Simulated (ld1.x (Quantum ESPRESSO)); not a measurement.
## Before and after: TM semilocal potential for Np

```json
{
 "Element": "neptunium",
 "Generator": "ld1.x (Quantum ESPRESSO) 7.5",
 "Type": "norm-conserving Troullier–Martins (semilocal form)",
 "Functional": "PBE",
 "Relativity": "scalar-relativistic",
 "Frozen core": "[Xe] 4f14 5d10 6s2",
 "Valence charge": "13",
 "Reference configuration": "5f4 6p6 6d1 7s0 7p0 (charge +2)",
 "Partial waves": "6p (bound): rc 3.10 bohr; 6d (bound): rc 3.85 bohr; 5f (bound): rc 1.20 bohr; 7s (bound, empty): rc 2.70 bohr",
 "Local potential": "the s channel",
 "Core correction": "a·sin(br)/r model core, default radius (core density twice the valence density)"
}
```

Change: functional revPBE.

Cutoffs: the cutoffs (Ry, on a coarse ladder) from which the occupation-weighted sum of valence levels, in a spherical-Bessel basis at the reference potential, stays within 10 and 1 mRy of its value at 400 Ry; they do not see the model core or the augmentation charge, which bear on the density cutoff. Errors are all-electron minus pseudo energies relative to the spin-unpolarised reference configuration.

Question: How do hardness, ghosts and transferability respond?

Answer: The potential gets neither clearly harder nor softer (140 Ry and 160 Ry → 140 Ry and 160 Ry); both files keep a bound ghost (p); of the 7 tests that both files solve, the error grows in 2 and shrinks in 1 by more than 15 % and 0.3 meV (median size 12.9 → 15.4 meV). A semilocal file is local in each channel, so a ghost entry of none says nothing of the separable form that plane-wave codes build from it.

| quantity | base | changed |
| --- | --- | --- |
| cutoff, loose | 140 Ry | 140 Ry |
| cutoff, tight | 160 Ry | 160 Ry |
| bound ghosts | p | p |
| error for 5f4 6p6 6d1 7s2 7p0, meV [ΔE -19.07 → -18.85 eV] | +17 | +15 |
| error for 5f4 6p6 6d1 7s1 7p0, meV [ΔE -12.25 → -12.12 eV] | +6.1 | +5.4 |
| error for 5f4 6p6 6d0 7s0 7p0, meV [ΔE 18.35 → 18.26 eV] | -11 | -13 |
| error for 5f3 6p6 6d0 7s0 7p0, meV [ΔE 52.55 → 52.41 eV] | +150 | +145 |
| error for 5f4 6p6 6d0 7s2 7p0, meV [ΔE -13.69 → -13.53 eV] | -13 | -15 |
| error for 5f5 6p6 6d1 7s0 7p0, meV [ΔE -11.76 → -11.69 eV] | -35 | -35 |
| error for 5f5 6p6 6d0 7s1 7p0, meV [ΔE -13.79 → -13.68 eV] | +4.9 | +3.4 |
| s: phases at 4.21 bohr within 0.05 rad from the reference energy up to (Ry; the scan ends near 5) | -0.2 | -0.2 |
| p: phases at 4.21 bohr within 0.05 rad from the reference energy up to (Ry; the scan ends near 5) | -1.2 | -1.2 |
| d: phases at 4.21 bohr within 0.05 rad from the reference energy up to (Ry; the scan ends near 5) | 0.2 | 0.2 |
| f: phases at 4.21 bohr within 0.05 rad from the reference energy up to (Ry; the scan ends near 5) | to the end of the scan | to the end of the scan |

Base: These tests converged, but a pseudo level misses the all-electron one widely, so the file describes the atom poorly there or has found another state: 5f3 6p6 6d0 7s0 7p0: empty 7p by 15.0 eV. Changed file: These tests converged, but a pseudo level misses the all-electron one widely, so the file describes the atom poorly there or has found another state: 5f3 6p6 6d0 7s0 7p0: empty 7p by 15.0 eV. A true bound ghost makes a file unfit for plane-wave use even where its test errors are small: the radial tests pick states by their node count and pass the ghost by.

The phases are scanned on a grid, which can step over a narrow ghost, so a range of agreement may be shorter than given.

Time and hardware: two timed runs behind this needed 2.3 s of wall time each, on one thread (processor not recorded).
